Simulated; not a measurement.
Values are calculated unless marked as measured or tabulated.
Q: Ionisation of Lr, [Rn] 5f14 7s2 7p1, to Lr+, [Rn] 5f14 7s2, under several functionals. Dirac Kohn-Sham, spin-unpolarised, spherical densities, finite nucleus; open shells fill j = l - 1/2 first; a radial shooting solver on a logarithmic mesh with Libxc functionals. The NIST Atomic Spectra Database gives 4.96 eV (measured). Rank these functionals by the error of their Delta-SCF ionisation energy: BP86; Wu-Cohen GGA; XLYP; LDA (Slater exchange, Perdew-Wang correlation); exchange-only PBE; exchange-only LDA; PW91.

A: From best to worst: LDA (Slater exchange, Perdew-Wang correlation) 4.873 eV (-0.087); BP86 4.852 eV (-0.108); PW91 4.755 eV (-0.205); Wu-Cohen GGA 4.716 eV (-0.244); XLYP 4.641 eV (-0.319); exchange-only PBE 4.151 eV (-0.809); exchange-only LDA 4.034 eV (-0.926). Spin polarisation and multiplet splitting are left out, so open shells lie too high by an amount that depends on their filling.

Beside tabulated values, note that spin-unpolarised runs miss the spin-polarisation part of the exchange energy of open shells.

Time and hardware: 14 timed runs behind this needed 0.21 to 0.26 s of wall time each (median 0.23 s), on one thread (processor not recorded).
